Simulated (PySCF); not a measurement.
Two species compared at the same levels of theory.

First species: C4H12F2OSi2.
Atom-mapped SMILES: `[CH3:1][O:2][C:3]([F:4])([F:5])[SiH2:6][CH2:7][SiH2:8][CH3:9]` (hydrogens: H10, H11, H12 on C1; H13, H14 on Si6; H15, H16 on C7; H17, H18 on Si8; H19, H20, H21 on C9)

Second species: isopropyl methyl sulfide, C4H10S.
Cartesian coordinates in Å at the GFN2-xTB level; atoms count from 1:
```xyz
15
C4H10S angstrom
C      2.065   -0.100   -0.256
S      1.068    1.262    0.413
C     -0.648    0.606    0.317
C     -0.830   -0.615    1.203
C     -1.071    0.352   -1.121
H      1.783   -0.301   -1.284
H      1.952   -0.986    0.362
H      3.094    0.243   -0.219
H     -1.223    1.442    0.724
H     -1.886   -0.873    1.262
H     -0.466   -0.413    2.208
H     -0.294   -1.472    0.801
H     -2.136    0.133   -1.158
H     -0.535   -0.497   -1.541
H     -0.876    1.228   -1.734
```

Levels: PBE0/pcSseg-1 for dipole moment, HOMO energy, LUMO energy and HOMO–LUMO gap; GFN2-xTB for rotational constant A and rotational constant C. Geometries: GFN2-xTB. Each structure is a single optimised conformer of the isolated species, non-relativistic unless stated; the electronic structure was computed with PySCF and density fitting.

The conformers computed, where there is a choice (atom-mapped SMILES and torsion angles):
- `[CH3:1][O:2][C:3]([F:4])([F:5])[SiH2:6][CH2:7][SiH2:8][CH3:9]`: C1–O2–C3–F4 57°, O2–C3–Si6–C7 -49°, C3–Si6–C7–Si8 -57°, Si6–C7–Si8–C9 -170°
- `[CH3:1][S:2][CH:3]([CH3:4])[CH3:5]`: C1–S2–C3–C4 63°

(1) Which has the higher rotational constant A?

(2) Which of the two has the higher rotational constant C, and by how much?

(3) Which has the higher HOMO energy?

(4) Which of the two has the higher LUMO energy, and by how much?

(5) Which has the higher dipole moment?

(6) Which of the two has the higher HOMO–LUMO gap, and by how much?

Results:

(1) The second: 5.127 GHz against 1.836 GHz, a difference of 3.291 GHz.

(2) The second: 2.585 GHz against 0.555 GHz, a difference of 2.030 GHz.

(3) The second: -6.20 eV against -8.53 eV, a difference of 2.33 eV.

(4) The second: 1.18 eV against 0.65 eV, a difference of 0.53 eV.

(5) The first: 2.15 D against 1.77 D, a difference of 0.38 D.

(6) The first: 9.18 eV against 7.38 eV, a difference of 1.80 eV.

On the first: The dipole equals about 7.2 × 10⁻³⁰ C·m (1 D = 3.33564 × 10⁻³⁰ C·m).

On the second: A dipole of 1.77 D is allowed in Cs, and pure rotational transitions are dipole-allowed. In atomic units the dipole is 0.70 e·bohr (1 au = 2.5417 D).

Timing: of two timed runs behind this (PBE0/pcSseg-1 NMR shielding; inputs of 15 to 21 atoms), the shorter took 29 s of wall time and the longer 65 s, on one thread of Arm Neoverse V2 (where recorded). Some hosts were shared with other jobs, which can slow a run.
